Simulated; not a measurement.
C4H12BN2, charge +1, singlet, at a GFN2-xTB geometry (a state made from the parent by changing its charge), with bond 14-6 at 1.4 times its length; SC-NEVPT2/STO-3G, CASSCF(2,2) run with an electronic-structure code.

Here is a job for the program.
Input:
```yaml
crystal:
  periodic: [false, false, false]
  atoms:
    - {symbol: C, position_ang: [2.01391861, 0.27322395, 1.37947186]}
    - {symbol: N, position_ang: [1.32198820, -0.02104132, 0.13072720]}
    - {symbol: C, position_ang: [2.23541523, -0.34085814, -0.95926878]}
    - {symbol: B, position_ang: [-0.00000000, -0.00000000, -0.00000000]}
    - {symbol: N, position_ang: [-1.32198820, 0.02104132, -0.13072720]}
    - {symbol: C, position_ang: [-2.07593624, 1.20826268, -0.51386003]}
    - {symbol: C, position_ang: [-2.17339760, -1.14062850, 0.09365695]}
    - {symbol: H, position_ang: [2.68114583, 1.12381925, 1.23515062]}
    - {symbol: H, position_ang: [1.30413558, 0.50681425, 2.16875317]}
    - {symbol: H, position_ang: [2.61004296, -0.58981271, 1.67836422]}
    - {symbol: H, position_ang: [1.68691836, -0.55442113, -1.87297738]}
    - {symbol: H, position_ang: [2.90542375, 0.50202622, -1.13295729]}
    - {symbol: H, position_ang: [2.83432089, -1.21160574, -0.68974370]}
    - {symbol: H, position_ang: [-2.84825769, 0.92941340, -1.80120133]}
    - {symbol: H, position_ang: [-1.41131229, 2.05343961, -0.67283278]}
    - {symbol: H, position_ang: [-2.78918713, 1.45708778, 0.27283712]}
    - {symbol: H, position_ang: [-1.57974164, -2.00583274, 0.37705699]}
    - {symbol: H, position_ang: [-2.72627959, -1.36930129, -0.81824404]}
    - {symbol: H, position_ang: [-2.88787230, -0.92129812, 0.88798260]}
basis:
  gaussian:
    orbitals: STO-3G
total_charge: 1
magnetization: {spin_polarized: false}
correlation: {method: sc_nevpt2, electrons: all, active_space: {window: {electrons: 2, orbitals: 2}}}
```

Output, abridged:

```
Functional definition: HF
656 factors; integrals over basis functions are off by at most 7.9e-5 eV
mean field evaluation 1: about -7842.9467 eV, gradient 2.0e1 eV
mean field evaluation 2: about -7843.3408 eV, gradient 2.0e1 eV
mean field evaluation 4: about -7844.9593 eV, gradient 1.9e0 eV
mean field evaluation 8: about -7844.9762 eV, gradient 1.9e-4 eV
mean field -7844.97621286 eV, -288.2975583067 hartree, gradient 1.4e-6 eV, S^2 0.000000; 0 other end points of the search recorded, 0 dependent functions left out
reference -7844.97621286 eV, -288.2975583067 hartree; 27, 27 occupied and 20, 20 virtual orbitals, 656 factors
state -7846.04778374 eV, -288.3369378104 hartree
state -7846.04778374 eV, -288.3369378104 hartree; corrected -7855.68449772 eV, -288.6910805172 hartree
Total energy: -7855.68449772 eV, -288.6910805172 hartree
```
